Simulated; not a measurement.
Reaction (cleavage of the B–Sb bond): `C[BH][SbH2]` + `NC[SiH3]` → `CBNC[SiH3]` + `[SbH3]`

Program: an electronic-structure code. Geometries: PBE0-D4/def2-TZVP. ΔE: electronic, gas phase. CCSD(T)/CBS adds triple-zeta CCSD(T) − MP2 to the extrapolated MP2 energy (def2 sets, frozen cores). Functionals use def2-TZVPP. B3LYP here is the variant with VWN-RPA as its local correlation; programs differ in this. Elements past krypton have def2 core potentials. For Sb outer-core shells are correlated without core-valence functions, which leaves a few kJ/mol of doubt a bond. One conformer a species, not always the lowest.

| level | ΔE (kJ/mol) | difference from CCSD(T)/CBS |
| --- | --- | --- |
| B3LYP-D4 | -147.1 | -11.5 |
| ωB97X-V | -141.6 | -6.0 |
| PBE | -140.8 | -5.2 |
| PBE0 | -139.3 | -3.7 |
| B3LYP | -146.8 | -11.2 |
| HF/def2-TZVPP | -139.8 | -4.2 |
| SCS-MP2/def2-TZVPP | -140.7 | -5.1 |
| HF/def2-QZVPP | -139.7 | -4.1 |
| HF/CBS(def2) | -139.7 | -4.1 |
| MP2/CBS(def2) | -132.5 | 3.1 |
| CCSD(T)/CBS | -135.6 | 0 |

Largest T1 diagnostic among the species: 0.014.

CCSD(T)/CBS has its own doubt, a few kJ/mol and more with outer-core shells, so smaller differences from it don't rank the levels.

Wall times of runs on species here (4 to 15 atoms): PBE0-D4/def2-TZVPP single point (4 runs), 0.35 to 2.9 s each on 2 to 4 threads; PBE0-D4/def2-TZVP vibrational analysis (3 runs), 3.5 s to 1.9 min each on 2 threads. They ran on various Arm Neoverse and Intel Xeon processors (where recorded). Some hosts were shared, so the times are rough. The program was a development build.
